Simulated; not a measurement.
Reactions of CH₄ClFO₂Si, SMILES `OC(F)(Cl)O[SiH3]`.

Computed with an electronic-structure code on PBE0-D4/def2-TZVP structures; ΔE is electronic, products minus reactants. CCSD(T)/CBS is the MP2 limit (def2-TZVPP, def2-QZVPP) plus CCSD(T) − MP2 in def2-TZVPP, frozen cores. This one scheme is used for every species. DFT in def2-TZVPP. def2 core potentials past Kr. For Ge, Sn, Te outer-core shells are correlated without core-valence functions, which leaves a few kJ/mol of doubt a bond. Scalar relativity is left out up to krypton. Each species was taken in one conformer, which may not be the lowest.

| reaction | PBE-D4 (kcal/mol) | r2SCAN-D4 (kcal/mol) | HF/CBS(def2) (kcal/mol) | ωB97X-V (kcal/mol) | CCSD(T)/CBS(def2) (kcal/mol) |
| --- | --- | --- | --- | --- | --- |
| `OC(F)(Cl)O[SiH3]` + H₂ → `OC(Cl)O[SiH3]` + H–F | -13.0 | -11.2 | -15.9 | -12.1 | -16.1 |
| `OC(F)(Cl)O[SiH3]` + `C[SiH2]N` → `C[SiH2]N[SiH3]` + `OC(O)(F)Cl` | 5.2 | 6.1 | 7.2 | 6.4 | 6.3 |
| `OC(F)(Cl)O[SiH3]` + H₂ → `OC(F)O[SiH3]` + HCl | -18.5 | -18.7 | -27.7 | -20.3 | -21.2 |
| `OC(F)(Cl)O[SiH3]` + H₂Te → `OC(F)(Cl)[TeH]` + `O[SiH3]` | 4.0 | 6.7 | 13.0 | 8.4 | 4.5 |
| `OC(F)(Cl)O[SiH3]` + `CCO` → `CCO[SiH3]` + `OC(O)(F)Cl` | -1.5 | -1.7 | -2.4 | -1.4 | -1.3 |
| `OC(F)(Cl)O[SiH3]` + H₂ → `FC(Cl)O[SiH3]` + H₂O | -13.0 | -11.8 | -16.7 | -12.4 | -15.1 |
| `OC(F)(Cl)O[SiH3]` + H₂O → `OC(O)(F)O[SiH3]` + HCl | -8.2 | -10.4 | -15.8 | -11.3 | -9.6 |
| `OC(F)(Cl)O[SiH3]` + `O[CH2][GeH3]` → `O[CH]([SiH3])[GeH3]` + `OC(O)(F)Cl` | 18.8 | 21.5 | 27.9 | 22.5 | 22.2 |
| `OC(F)(Cl)O[SiH3]` + `[CH3][GeH]([F])[Cl]` → `[CH3][Ge]([F])([SiH3])[Cl]` + `OC(O)(F)Cl` | 10.1 | 14.1 | 20.9 | 15.6 | 15.5 |
| `OC(F)(Cl)O[SiH3]` + `[NH2][Sn][OH]` → `[NH2][Sn][O][SiH3]` + `OC(O)(F)Cl` | -6.1 | -6.5 | -8.3 | -6.2 | -6.6 |

Largest T1 diagnostic: 0.017, for `[NH2][Sn][OH]`.

Wall times of runs on species here (2 to 13 atoms): CCSD(T)/def2-QZVPP single point (5 runs), 0.15 to 3 s each on 2 threads; PBE0-D4/def2-TZVP vibrational analysis (21 runs), 0.15 s to 2.3 min each on 2 to 4 threads, plus one NVIDIA H100 GPU for one of the runs. They ran on various AMD EPYC, Arm Neoverse and Intel Xeon processors (where recorded). Some hosts and some GPUs were shared, so the times are rough. The program was a development build.
